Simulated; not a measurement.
Results of a calculation; reference values are marked as such.
Cf XIV, configuration [Hg] 5f3 6p2 (the NIST ground configuration).

Level of theory: scalar-relativistic Kohn-Sham, BLYP, spin-polarised, spherical densities, finite nucleus; open shells are filled with parallel spins first (spin-orbit coupling, left out, can overturn this in heavy ions); Fermi nuclear charge, rms radius 5.84 fm (estimated from 0.836 A^(1/3) + 0.57 fm) (a radial shooting solver on a logarithmic mesh with Libxc functionals).

Energy parts (Ry):
| part | energy |
|---|---|
| total | -65734.8757 |
| kinetic | 79484.1985 |
| electron-nucleus | -166893.9117 |
| Hartree | 22718.4703 |
| exchange-correlation | -1043.6328 |

Orbitals (lengths in bohr, moments of r in powers of bohr; <r^-3> diverges for s and p1/2):
| orbital | occ. | eigenvalue (Ry) | <r^4> | <r^2> | <r^-3> |
|---|---|---|---|---|---|
| 1s up | 1 | -9976.557 | 1.389e-07 | 0.0002179 | - |
| 1s down | 1 | -9976.545 | 1.389e-07 | 0.0002179 | - |
| 2s up | 1 | -1926.549 | 0.00001840 | 0.003227 | - |
| 2s down | 1 | -1926.542 | 0.00001840 | 0.003227 | - |
| 2p up | 3 | -1566.437 | 0.00001794 | 0.002991 | 62460 |
| 2p down | 3 | -1566.426 | 0.00001794 | 0.002991 | 62460 |
| 3s up | 1 | -509.4434 | 0.0006469 | 0.02069 | - |
| 3s down | 1 | -509.3912 | 0.0006468 | 0.02069 | - |
| 3p up | 3 | -410.9140 | 0.0008118 | 0.02278 | 15540 |
| 3p down | 3 | -410.8586 | 0.0008117 | 0.02278 | 15540 |
| 3d up | 5 | -333.4411 | 0.0006326 | 0.01908 | 1623 |
| 3d down | 5 | -333.3958 | 0.0006325 | 0.01908 | 1623 |
| 4s up | 1 | -147.4022 | 0.01262 | 0.09408 | - |
| 4s down | 1 | -147.3621 | 0.01262 | 0.09408 | - |
| 4p up | 3 | -115.2601 | 0.01810 | 0.1117 | 4233 |
| 4p down | 3 | -115.2239 | 0.01809 | 0.1117 | 4232 |
| 4d up | 5 | -85.75929 | 0.02227 | 0.1208 | 408.4 |
| 4d down | 5 | -85.71901 | 0.02224 | 0.1208 | 408.4 |
| 4f up | 7 | -55.59105 | 0.02301 | 0.1152 | 93.85 |
| 4f down | 7 | -55.53483 | 0.02294 | 0.1151 | 93.86 |
| 5s up | 1 | -46.88030 | 0.2027 | 0.3823 | - |
| 5s down | 1 | -46.71284 | 0.2014 | 0.3812 | - |
| 5p up | 3 | -36.48243 | 0.3284 | 0.4838 | 1108 |
| 5p down | 3 | -36.28037 | 0.3256 | 0.4819 | 1114 |
| 5d up | 5 | -26.21896 | 0.5659 | 0.6254 | 93.44 |
| 5d down | 5 | -25.98265 | 0.5590 | 0.6216 | 94.21 |
| 5f up | 3 | -16.33935 | 1.340 | 0.9329 | 15.38 |
| 5f down | 0 | -16.06026 | 1.332 | 0.9273 | 15.59 |
| 6s up | 1 | -19.22626 | 2.797 | 1.441 | - |
| 6s down | 1 | -18.90501 | 2.826 | 1.445 | - |
| 6p up | 2 | -15.84858 | 4.664 | 1.860 | 307.2 |
| 6p down | 0 | -15.54627 | 4.807 | 1.884 | 302.4 |

The highest occupied level is 6p up at -215.63 eV. The configuration is held as typed, so some empty levels lie below it. The spin density at the nucleus is -67.69 e/bohr^3 (1s -8.73, 2s 0.27, 3s -15.90, 4s 19.24, 5s -61.41, 6s -1.17). The electron density at the nucleus is 1.15e+07 e/bohr^3 (large components only). Spin moment in Bohr magnetons: 5. For comparison, the ionisation energy in NIST's Atomic Spectra Database is 247 eV (theoretical). In exact Kohn-Sham theory the highest level is minus the ionisation energy, but local and semilocal functionals leave it too shallow, through self-interaction and a potential that decays too fast; potentials with the right tail come closer. Summed over all electrons, <r^2> = 23.37 bohr^2, which gives a Langevin (diamagnetic) susceptibility term of -18.5 x 10^-6 cm^3/mol.

The calculation behind this took 0.31 s of wall time on one thread (processor not recorded).
